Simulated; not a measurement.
Ta IV, 70 electrons, occupied as [Xe] 4f14 5d2 (the NIST ground configuration). Calculated with a radial shooting solver on a logarithmic mesh with Libxc functionals: scalar-relativistic Kohn-Sham, SCAN, spin-polarised, spherical densities, finite nucleus; open shells are filled with parallel spins first (spin-orbit coupling, left out, can overturn this in heavy ions); meta-GGA in the generalised Kohn-Sham scheme; Fermi nuclear charge, rms radius 5.3507 fm.

Unscreened Slater integrals over Kohn-Sham orbitals (eV). They are taken over the spin-up orbitals.

integral,value
"F0(5d,5d)",13.437
"F2(5d,5d)",7.0450
"F4(5d,5d)",4.6594
"F0(5d,4f)",17.239
"F2(5d,4f)",4.0332
"F4(5d,4f)",1.9091
"G1(5d,4f)",1.6629
"G3(5d,4f)",1.4052
"G5(5d,4f)",1.0839
"F0(5d,5p)",15.467
"F2(5d,5p)",7.5167
"G1(5d,5p)",8.8693
"G3(5d,5p)",5.4687
"F0(5d,5s)",16.086
"G2(5d,5s)",5.5718
"F0(4f,4f)",39.469
"F2(4f,4f)",18.888
"F4(4f,4f)",11.877
"F6(4f,4f)",8.5526
"F0(4f,5p)",23.297
"F2(4f,5p)",7.5369
"G2(4f,5p)",3.5013
"G4(4f,5p)",2.7786
"F0(4f,5s)",26.342
"G3(4f,5s)",4.3466
"F0(5p,5p)",19.117
"F2(5p,5p)",10.306
"F0(5p,5s)",20.480
"G1(5p,5s)",13.646
"F0(5s,5s)",22.279

Derived for the open shells (J is the average intra-shell exchange parameter used in DFT+U). 5d: Racah B = F2/49 - 5 F4/441 = 0.09095 eV, C = 35 F4/441 = 0.3698 eV, C/B = 4.07, F4/F2 = 0.661, J = (F2 + F4)/14 = 0.8360 eV.

Time and hardware: the calculation behind this took 0.3 s of wall time on one thread (processor not recorded).
